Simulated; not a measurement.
Isolated molecules relaxed with PBE0-D4/def2-TZVP; ΔE leaves out vibrations. CBS: MP2 limit from def2 TZ/QZ plus the TZ coupled-cluster correction, frozen cores. This one scheme is used for every species. DFT in def2-TZVPP. HSE06 is defined as in plane-wave codes. One conformer a species, not always the lowest.

Reaction (ligand exchange at the Si–C bond): `[SiH3]/C=C\S` + `N=C(O)F` → `N=C(F)O[SiH3]` + `C=CS`

| level | ΔE (kJ/mol) |
| --- | --- |
| BHLYP-D4 | -68.1 |
| HSE06 | -52.1 |
| CCSD/def2-SVP | -51.8 |
| MP2/def2-QZVPP | -62.2 |

(1) What does CCSD(T)/CBS give? (Best estimate.)

Largest T1 diagnostic among the species: 0.013.

Results:

(1) The calculation gave: -63.3 kJ/mol. The listed levels differ from it by -4.8, 11.2, 11.5, 1.1 kJ/mol.

In def2-TZVPP, CCSD(T) changes the Hartree–Fock value by +20.0 kJ/mol (the triples alone add +3.5 kJ/mol) and MP2 changes it by +21.4 kJ/mol. From BLYP to BHLYP (50 % exact exchange), in def2-TZVPP and without D4, ΔE moves by −9.4 kJ/mol.

CCSD(T)/CBS has its own doubt, a few kJ/mol and more with outer-core shells, so smaller differences from it don't rank the levels.

Wall times of runs on species here (6 to 10 atoms): PBE0-D4/def2-TZVPP single point (4 runs), 0.75 to 7.5 s each on 2 to 4 threads; CCSD(T)/def2-QZVPP single point, 5.6 min on 4 threads. They ran on various Arm Neoverse and Intel Xeon processors. The hosts were shared, so the times are rough. The program was a development build.
